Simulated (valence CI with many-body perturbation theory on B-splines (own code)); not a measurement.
E1 transitions of Cf LXXXIV

Computed by valence CI with perturbative core correlation (CI+MBPT): five valence electrons over a frozen Dirac-Fock core [Ne], a basis of 9 s, 9 p, 8 d, 6 f, 3 g, 1 h functions for each j, with the one-electron correlation potential Σ1 (screened to all orders), the two-electron term Σ2, the three-electron term Σ3, Breit, model QED; selected single and double excitations, second order for the rest (own B-spline code, finite nucleus).

No measured spectrum was set against this ion. As an estimate, large intervals hold to a few tenths of a per cent, small ones and those within an open d or f shell to about a per cent. Among the levels kept, up to 620 cm⁻¹ of a level comes from second order outside the variational space, and about a tenth of that is noise between levels of different J, which matters for small intervals.

Lines 51 to 100 of 226 in falling wavelength, among levels below 2496.1 eV, chosen from the strongest by gf and those to the six lowest levels. Wavelengths and rates use the calculated energies. Electric multipoles are in the length gauge, E1 and E2 with the static RPA response of the core. Weak lines are less certain than strong ones. Lines between different terms over intervals too small for the method are left out, as are lines whose strength nearly cancels. The highest levels of a list are the least certain.

Levels are named by their leading jj configuration (3d3/2^4 stands for four electrons in 3d with j = 3/2), which in mixed levels can hold well under half, so a name can repeat and another be missing. Letters in brackets count levels of one name in rising energy.

```
λ vac (Å)                               Upper                               Lower   A (s⁻¹)  S (a.u.) with core polarisation  S without
    40.00  (3s^2 3p1/2 3p3/2 3d3/2) J=5/2 [a]          (3s^2 3p1/2 3p3/2^2) J=5/2  1.89e+10                         3.58e-03   3.61e-03
    39.87  (3s 3p1/2^2 3p3/2 3d3/2) J=3/2 [b]  (3s^2 3p1/2 3p3/2 3d3/2) J=3/2 [b]  3.85e+10                         4.81e-03   4.87e-03
    39.73  (3s^2 3p1/2 3p3/2 3d3/2) J=3/2 [a]          (3s^2 3p1/2 3p3/2^2) J=3/2  3.64e+10                         4.51e-03   4.56e-03
    39.54  (3s 3p1/2^2 3p3/2 3d3/2) J=3/2 [b]  (3s^2 3p1/2 3p3/2 3d3/2) J=1/2 [a]  3.54e+10                         4.33e-03   4.38e-03
    39.47          (3s 3p1/2^2 3d3/2^2) J=5/2          (3s^2 3p1/2 3d3/2^2) J=5/2  3.34e+10                         6.08e-03   6.15e-03
    39.27  (3s 3p1/2^2 3p3/2 3d5/2) J=7/2 [a]  (3s^2 3p1/2 3p3/2 3d5/2) J=7/2 [a]  1.08e+10                         2.58e-03   2.61e-03
    39.23          (3s^2 3p1/2 3d3/2^2) J=5/2  (3s^2 3p1/2 3p3/2 3d3/2) J=3/2 [b]  1.28e+10                         2.28e-03   2.31e-03
    39.01  (3s 3p1/2^2 3p3/2 3d5/2) J=7/2 [b]      (3s^2 3p1/2 3p3/2 3d5/2) J=9/2  8.21e+10                         1.93e-02   1.95e-02
    38.85          (3s 3p1/2^2 3d3/2^2) J=5/2  (3s 3p1/2^2 3p3/2 3d3/2) J=3/2 [b]  4.61e+10                         8.00e-03   8.09e-03
    38.84      (3s^2 3p1/2 3d3/2 3d5/2) J=9/2  (3s^2 3p1/2 3p3/2 3d5/2) J=7/2 [b]  5.98e+09                         1.73e-03   1.75e-03
    38.80  (3s^2 3p1/2 3p3/2 3d3/2) J=3/2 [b]          (3s^2 3p1/2 3p3/2^2) J=5/2  6.90e+10                         7.95e-03   8.04e-03
    38.68  (3s 3p1/2^2 3p3/2 3d3/2) J=3/2 [b]  (3s^2 3p1/2 3p3/2 3d3/2) J=5/2 [a]  5.13e+10                         5.87e-03   5.94e-03
    38.66  (3s^2 3p1/2 3d3/2 3d5/2) J=3/2 [a]  (3s^2 3p1/2 3p3/2 3d5/2) J=5/2 [b]  1.09e+10                         1.25e-03   1.26e-03
    38.43          (3s 3p1/2^2 3p3/2^2) J=1/2          (3s^2 3p1/2 3p3/2^2) J=3/2  2.69e+07                         1.51e-06   1.52e-06
    38.13  (3s^2 3p1/2 3p3/2 3d3/2) J=5/2 [a]          (3s^2 3p1/2 3p3/2^2) J=3/2  1.08e+09                         1.78e-04   1.80e-04
    38.08          (3s^2 3p1/2 3d3/2^2) J=5/2  (3s^2 3p1/2 3p3/2 3d3/2) J=5/2 [a]  6.93e+09                         1.13e-03   1.15e-03
    38.00      (3s^2 3p1/2 3p3/2 3d3/2) J=7/2          (3s^2 3p1/2 3p3/2^2) J=5/2  5.32e+09                         1.15e-03   1.16e-03
    37.97  (3s 3p1/2^2 3p3/2 3d3/2) J=5/2 [a]          (3s 3p1/2^2 3p3/2^2) J=5/2  7.70e+09                         1.25e-03   1.26e-03
    37.70  (3s 3p1/2^2 3p3/2 3d3/2) J=3/2 [a]          (3s 3p1/2^2 3p3/2^2) J=5/2  3.61e+10                         3.82e-03   3.86e-03
    37.54  (3s^2 3p1/2 3d3/2 3d5/2) J=5/2 [a]  (3s^2 3p1/2 3p3/2 3d5/2) J=3/2 [a]  1.49e+10                         2.34e-03   2.36e-03
    37.53  (3s 3p1/2^2 3p3/2 3d3/2) J=1/2 [b]  (3s^2 3p1/2 3p3/2 3d3/2) J=3/2 [b]  1.29e+11                         6.72e-03   6.80e-03
    37.44          (3s^2 3p1/2^2 3d3/2) J=3/2          (3s^2 3p1/2^2 3p3/2) J=3/2  2.55e+10                         2.64e-03   2.66e-03
    37.42          (3s 3p1/2^2 3d3/2^2) J=1/2  (3s 3p1/2^2 3p3/2 3d3/2) J=1/2 [b]  6.72e+10                         3.48e-03   3.52e-03
    37.33  (3s^2 3p1/2 3p3/2 3d3/2) J=1/2 [a]          (3s^2 3p1/2 3p3/2^2) J=3/2  1.31e+10                         6.70e-04   6.77e-04
    37.22  (3s 3p1/2^2 3p3/2 3d5/2) J=3/2 [b]  (3s^2 3p1/2 3p3/2 3d5/2) J=5/2 [a]  2.27e+10                         2.31e-03   2.33e-03
    37.16  (3s 3p1/2^2 3p3/2 3d3/2) J=3/2 [b]  (3s^2 3p1/2 3p3/2 3d3/2) J=3/2 [a]  1.83e+10                         1.86e-03   1.88e-03
    37.04  (3s^2 3p1/2 3p3/2 3d3/2) J=3/2 [b]          (3s^2 3p1/2 3p3/2^2) J=3/2  1.51e+08                         1.51e-05   1.56e-05
    37.03  (3s 3p1/2^2 3p3/2 3d5/2) J=7/2 [b]  (3s^2 3p1/2 3p3/2 3d5/2) J=7/2 [a]  3.81e+10                         7.63e-03   7.72e-03
    36.84          (3s^2 3p1/2 3d3/2^2) J=1/2  (3s^2 3p1/2 3p3/2 3d3/2) J=1/2 [b]  3.86e+10                         1.91e-03   1.93e-03
    36.47          (3s 3p1/2^2 3d3/2^2) J=3/2  (3s 3p1/2^2 3p3/2 3d3/2) J=3/2 [a]  3.10e+10                         2.97e-03   3.00e-03
    36.37          (3s 3p1/2^2 3d3/2^2) J=5/2      (3s 3p1/2^2 3p3/2 3d3/2) J=7/2  1.97e+10                         2.81e-03   2.84e-03
    36.15      (3s 3p1/2^2 3p3/2 3d3/2) J=7/2          (3s 3p1/2^2 3p3/2^2) J=5/2  1.34e+10                         2.49e-03   2.52e-03
    35.71  (3s 3p1/2^2 3p3/2 3d3/2) J=5/2 [b]      (3s^2 3p1/2 3p3/2 3d3/2) J=7/2  2.91e+10                         3.92e-03   3.97e-03
    35.35          (3s 3p1/2^2 3d3/2^2) J=1/2  (3s 3p1/2^2 3p3/2 3d3/2) J=3/2 [b]  2.93e+10                         1.28e-03   1.29e-03
    35.04  (3s^2 3p1/2 3d3/2 3d5/2) J=7/2 [a]  (3s^2 3p1/2 3p3/2 3d5/2) J=7/2 [a]  7.45e+09                         1.27e-03   1.28e-03
    34.93      (3s^2 3p1/2 3d3/2 3d5/2) J=9/2      (3s^2 3p1/2 3p3/2 3d5/2) J=9/2  3.05e+10                         6.41e-03   6.47e-03
    34.69          (3s 3p1/2^2 3d3/2^2) J=5/2  (3s 3p1/2^2 3p3/2 3d3/2) J=5/2 [a]  1.61e+10                         1.99e-03   2.00e-03
    34.12  (3s 3p1/2^2 3p3/2 3d3/2) J=5/2 [b]  (3s^2 3p1/2 3p3/2 3d3/2) J=5/2 [a]  1.45e+10                         1.70e-03   1.72e-03
    33.93          (3s^2 3p1/2 3d3/2^2) J=3/2  (3s^2 3p1/2 3p3/2 3d3/2) J=5/2 [b]  2.29e+10                         1.76e-03   1.78e-03
    33.37  (3s^2 3p1/2 3p3/2 3d3/2) J=1/2 [b]          (3s^2 3p1/2 3p3/2^2) J=1/2  6.54e+09                         2.40e-04   2.44e-04
    33.20  (3s^2 3p1/2 3p3/2 3d3/2) J=5/2 [b]          (3s^2 3p1/2 3p3/2^2) J=5/2  7.19e+09                         7.78e-04   7.88e-04
    32.83  (3s^2 3p1/2 3p3/2 3d3/2) J=3/2 [c]          (3s^2 3p1/2 3p3/2^2) J=1/2  3.22e+09                         2.25e-04   2.27e-04
    32.77  (3s^2 3p1/2 3d3/2 3d5/2) J=5/2 [c]  (3s^2 3p1/2 3p3/2 3d5/2) J=7/2 [b]  1.11e+10                         1.16e-03   1.17e-03
    32.07          (3s 3p1/2^2 3d3/2^2) J=1/2  (3s 3p1/2^2 3p3/2 3d3/2) J=3/2 [a]  3.10e+10                         1.01e-03   1.02e-03
    31.90  (3s^2 3p1/2 3p3/2 3d3/2) J=5/2 [b]          (3s^2 3p1/2 3p3/2^2) J=3/2  1.50e+09                         1.44e-04   1.45e-04
    30.96  (3s^2 3p1/2 3p3/2 3d3/2) J=3/2 [c]          (3s^2 3p1/2 3p3/2^2) J=5/2  1.39e+10                         8.13e-04   8.26e-04
    30.28  (3s^2 3p1/2 3p3/2 3d3/2) J=1/2 [b]          (3s^2 3p1/2 3p3/2^2) J=3/2  1.77e+10                         4.84e-04   4.89e-04
    29.84  (3s^2 3p1/2 3p3/2 3d3/2) J=3/2 [c]          (3s^2 3p1/2 3p3/2^2) J=3/2  1.64e+09                         8.59e-05   8.75e-05
    29.78  (3s^2 3p1/2 3d3/2 3d5/2) J=7/2 [b]      (3s^2 3p1/2 3p3/2 3d5/2) J=9/2  9.79e+09                         1.02e-03   1.04e-03
    23.45  (3s 3p1/2^2 3p3/2 3d5/2) J=3/2 [a]  (3s^2 3p1/2 3p3/2 3d3/2) J=3/2 [c]  6.07e+10                         1.55e-03   1.56e-03
```

The run behind this took 2.8 min (wall time) on one thread of Arm Neoverse V1. The host was shared with other jobs.
